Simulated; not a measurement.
Harmonic frequencies (cm⁻¹) at PBE0-D4/def2-TZVP from the program: 48, 62, 85, 97, 162, 194, 235, 301, 347, 355, 434, 477, 522, 575, 592, 666, 730, 911, 933, 1085, 1127, 1128, 1138, 1148, 1167, 1181, 1247, 1277, 1296, 1334, 1381, 1390, 1434, 1443, 1487, 3079, 3097, 3141, 3150.

Each molecule was computed in one conformer, which needn't be the lowest.

Which molecule is it?
A. `FCC(F)C(F)(F)OC(F)F`
B. `FC(F)C(F)COC(F)(F)F`
C. `FCC(F)(F)OC(F)(F)CF`
D. `FCC(F)(F)OC(F)C(F)F`

A.

Wall-clock times of runs on species here: PBE0-D4/def2-TZVP vibrational analysis (4 runs), 1.8 to 3.7 min each. They ran on one NVIDIA H100 GPU, with 4 to 5 threads of AMD EPYC 7R13. Shared hosts and GPUs; development build.
